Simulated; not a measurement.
Problem. All-electron atom: Rn5+ in [Hg] 6p1. Method: scalar-relativistic Kohn-Sham, BLYP, spin-polarised, spherical densities, finite nucleus; open shells are filled with parallel spins first (spin-orbit coupling, left out, can overturn this in heavy ions); Fermi nuclear charge, rms radius 5.6915 fm; computed with a radial shooting solver on a logarithmic mesh with Libxc functionals. Some entries of the table are withheld. Estimate them.

| orbital | occ. | eigenvalue (hartree) | <r> (bohr) | <1/r> (bohr^-1) |
|---|---|---|---|---|
| 1s up | 1 | -3624.156 | 0.01504 | 109.2 |
| 1s down | 1 | -3624.155 | 0.01504 | 109.2 |
| 2s up | 1 | -661.7457 | 0.06326 | 25.70 |
| 2s down | 1 | -661.7452 | 0.06326 | 25.70 |
| 2p up | 3 | -561.7247 | 0.05799 | 22.18 |
| 2p down | 3 | -561.7238 | 0.05799 | 22.18 |
| 3s up | 1 | -163.8736 | 0.1632 | 9.515 |
| 3s down | 1 | -163.8728 | 0.1632 | 9.515 |
| 3p up | 3 | -135.5768 | 0.1660 | 8.506 |
| 3p down | 3 | -135.5760 | 0.1660 | 8.506 |
| 3d up | 5 | -108.3937 | 0.1506 | 7.950 |
| 3d down | 5 | -108.3929 | 0.1506 | 7.950 |
| 4s up | 1 | -40.64560 | 0.3567 | 4.123 |
| 4s down | 1 | -40.64435 | 0.3567 | 4.123 |
| 4p up | 3 | -31.37589 | 0.3816 | 3.680 |
| 4p down | 3 | -31.37457 | 0.3816 | 3.680 |
| 4d up | 5 | -21.17220 | 0.3987 | 3.318 |
| 4d down | 5 | -21.17073 | 0.3987 | 3.318 |
| 4f up | 7 | -10.05025 | 0.4070 | 2.952 |
| 4f down | 7 | -10.04864 | 0.4070 | 2.952 |
| 5s up | 1 | -9.47496 | 0.7680 | 1.794 |
| 5s down | 1 | -9.47144 | 0.7679 | 1.794 |
| 5p up | 3 | -6.76033 | 0.8685 | 1.547 |
| 5p down | 3 | -6.75658 | 0.8682 | 1.548 |
| 5d up | 5 | (1) | 1.062 | 1.234 |
| 5d down | 5 | (2) | 1.059 | 1.237 |
| 6s up | 1 | -2.70760 | 1.717 | (3) |
| 6s down | 1 | -2.67653 | 1.713 | (4) |
| 6p up | 1 | -2.05051 | (5) | 0.6320 |
| 6p down | 0 | -2.01605 | (6) | 0.6314 |

Solution. 
(1) 5d up eigenvalue (hartree): -3.74569
(2) 5d down eigenvalue (hartree): -3.73813
(3) 6s up <1/r> (bohr^-1): 0.7567
(4) 6s down <1/r> (bohr^-1): 0.7600
(5) 6p up <r> (bohr): 2.028
(6) 6p down <r> (bohr): 2.032

The run behind this took 0.29 s (wall time) on one thread (processor not recorded).
